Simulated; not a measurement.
Reactions of C6H12O3, SMILES `CCOC(C)OC(C)=O`.

Isolated molecules relaxed with PBE0-D4/def2-TZVP; ΔE leaves out vibrations. CCSD(T)/CBS adds triple-zeta CCSD(T) − MP2 to the extrapolated MP2 energy (def2 sets, frozen cores). This one scheme is used for every species, atoms too. DFT in def2-TZVPP. Open shells (•) are unrestricted, without spin–orbit coupling. Spin–orbit coupling would lower the free atoms: a little for C, O. One conformer a species, not always the lowest.

| reaction | CCSD(T)/CBS(def2) (kJ/mol) |
| --- | --- |
| `CCOC(C)OC(C)=O` → 6 C• + 12 H• + 3 O• | ? |
| `CCOC(C)OC(C)=O` → `CCOCOC(=O)CC` | 25 |
| `CCOC(C)OC(C)=O` + H₂ → `CCOCC` + `CC(=O)O` | -53 |
| `CCOC(C)OC(C)=O` + CH₄ → `CC(=O)OC(C)C` + `CCO` | 0 |

Q: Fill in the missing values. (Estimate.)

A: The calculation gave: `CCOC(C)OC(C)=O` → 6 C• + 12 H• + 3 O•: +8668.2 kJ/mol.

Largest T1 diagnostic: 0.015, for `CC(=O)O`.

Wall-clock times of runs on species here: PBE0-D4/def2-TZVP vibrational analysis (5 runs), 0.15 s to 1.9 min each. They ran on 2 to 4 threads of Intel Xeon 6975P-C (where recorded). Some shared hosts; development build.
